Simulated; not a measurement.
The numbers below are computed, except where a source is named.
Problem. The mean radii <r> (bohr) of the occupied orbitals of an atom or ion are listed with their occupations. Code: a radial shooting solver on a logarithmic mesh with Libxc functionals. Model: scalar-relativistic Kohn-Sham, SOGGA, spin-polarised, spherical densities, finite nucleus; Fermi nuclear charge, rms radius of each element as measured or else 0.836 A^(1/3) + 0.57 fm.

orbital  occ.      <r>
1s          2  0.01162
2s          2  0.04871
2p          6  0.04692
3s          2   0.1261
3p          6   0.1329
3d         10   0.1216
4s          2   0.2703
4p          6   0.2960
4d         10   0.3057
4f         14   0.2945
5s          2   0.5455
5p          6   0.6211
5d         10   0.7160
6s          2    1.206
6p          6    1.565
5f         14    1.059
7s          2    3.765

Name the element and its charge. Open shells, if any, are filled with parallel spins first.

Solution. Z = 102, nobelium, charge 0: No in [Rn] 5f14 7s2. The 1s radius gives Z: for a bare nucleus <r> = (2 gamma + 1)/(2Z) with gamma = sqrt(1 - (Z/c)^2), 0.01145 bohr for Z = 102, and screening makes it slightly larger (0.01162 here). The occupations add up to 102, and the charge is Z minus that.

Run time: the calculation behind this took 0.51 s on one thread (processor not recorded).
